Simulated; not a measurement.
Someone proposes this structure and relaxes it. H2O3Si3, drawn as O=[si]1[si](O)[si]1O.

```xyz
8

O     -2.0059    -1.6034    -0.6795
O      2.7736    -0.3093     0.6265
O     -0.7891     3.1426     0.2002
Si    -0.3573     1.6343     0.1168
Si    -0.8403    -0.3899    -0.2497
Si     1.1316     0.1448     0.2892
H     -2.9625    -1.3378    -0.8759
H      3.0500    -1.2813     0.5724
```
Charge 0, spin multiplicity 1.

**Question.** Does this structure survive relaxation with PBE0/def2-TZVP, restricted, and what comes out?

**Answer.** After 7 energy evaluations the energy has fallen by 19.3 kcal/mol and the intended bonds are there. The end point (Cs): saddle of order 2, 97i, 43i cm⁻¹. The lowest imaginary mode moves mainly H8. The symmetry of the start probably held the run here.
Displaced along the imaginary mode, the structure relaxes by a further 0.40 kcal/mol and now the bonds are those of the previous point (now against before: another conformation, H–O–Si–Si torsions 27/31/147/150° against 0/180°). The end point (C2): minimum.

Final geometry:
Bonds (Å): O1–Si5 1.630, O1–H7 0.961, O2–Si6 1.630, O2–H8 0.961, O3–Si4 1.520, Si4–Si5 2.273, Si4–Si6 2.272, Si5–Si6 2.167; angles (°): Si5–O1–H7 120.4, Si6–O2–H8 120.4, O3–Si4–Si5 151.5, O3–Si4–Si6 151.6, Si5–Si4–Si6 56.9, O1–Si5–Si4 151.5, O1–Si5–Si6 146.9, Si4–Si5–Si6 61.5, O2–Si6–Si4 151.5, O2–Si6–Si5 146.9, Si4–Si6–Si5 61.5.

Another start of this set ends 34.6 kcal/mol lower at this level (bonds 1 H–O, 1 H–Si, 5 O–Si, 3 Si–Si; C1). Bonds are judged by distance (1.2 times the sum of covalent radii, 1.32 for bridging hydrogen, 1.5 where pieces are held stiffly; atoms across a flat four-ring of two O, N, S or halogen bridges, and doubly bridged s-block atoms, are not joined).
